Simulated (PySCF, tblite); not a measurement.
Isomers of C8H7FP2, one GFN2-xTB conformer each. Single-point energies are computed at PBE0/pcSseg-1 (PySCF, gas phase, no added dispersion term), electronic only.

| SMILES | GFN2-xTB relative energy (kJ/mol) |
| --- | --- |
| C#Cc1cc(CC)pc(F)p1 | 93.7 |
| C#CP(P)c1ccc(F)cc1 | 0.0 |

Conformers: `[CH:1]#[C:2][c:3]1[cH:4][c:5]([CH2:6][CH3:7])[p:8][c:9]([F:10])[p:11]1` with C4–C5–C6–C7 85°; `[CH:1]#[C:2][P:3]([PH2:4])[c:5]1[cH:6][cH:7][c:8]([F:9])[cH:10][cH:11]1` with C2–P3–P4–H 68° and 160°, C2–P3–C5–C6 -44°.

Q: What does PBE0/pcSseg-1 give for the same structures?

A: 
```csv
SMILES,PBE0/pcSseg-1 E (Eh),PBE0/pcSseg-1 (kJ/mol),GFN2-xTB (kJ/mol),point group
C#CP(P)c1ccc(F)cc1,-1090.73270,0.0,0.0,C1
C#Cc1cc(CC)pc(F)p1,-1090.71115,56.6,93.7,C1
```

Both levels put the same isomer lowest. 

Q: Which frontier levels, dipoles and rotational constants go with these structures?

A: 
| SMILES | HOMO (eV, PBE0/pcSseg-1) | LUMO (eV) | dipole (D) | A, B, C (MHz) |
| --- | --- | --- | --- | --- |
| C#CP(P)c1ccc(F)cc1 | -6.54 | -0.93 | 1.23 | 1608, 487.8, 401.0 |
| C#Cc1cc(CC)pc(F)p1 | -7.06 | -2.63 | 3.41 | 944.1, 770.6, 442.0 |

Q: What happens when harmonic zero-point energies from GFN2-xTB frequencies are added?

A: 
| SMILES | ZPE (kJ/mol) | electronic (kJ/mol) | with ZPE (kJ/mol) |
| --- | --- | --- | --- |
| C#CP(P)c1ccc(F)cc1 | 307.1 | 0.0 | 0.0 |
| C#Cc1cc(CC)pc(F)p1 | 321.0 | 56.6 | 70.5 |

The zero-point energies span 13.9 kJ/mol. The order is unchanged.

Wall time of the runs with 18 atoms in the input: PBE0/pcSseg-1 NMR shielding in PySCF (2 runs), 74 to 92 s each. They ran on one thread of AMD EPYC 7R43 or Intel Xeon Platinum 8259CL. The times give a sense of scale. The hosts were shared with other jobs.
